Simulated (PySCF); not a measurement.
GeH3Cl, SMILES [Cl][GeH3]. Heavy atoms are numbered as in [GeH3:1][Cl:2]. Hydrogens are named by the atom that carries them.

Coordinates come from a PBE0-D3(BJ)/def2-TZVP optimisation.

Computed with HF/def2-TZVPD (PySCF).

ESP charges are fitted to the potential on shells at 1.4 to 2.0 van der Waals radii. Atomic charges (e), one atom of each kind:

```csv
atom,ESP fit,IAO,meta-Löwdin
Ge1 (GeH3),0.28,0.79,0.68
Cl2,-0.22,-0.38,-0.37
H on Ge1,-0.02,-0.14,-0.10
```
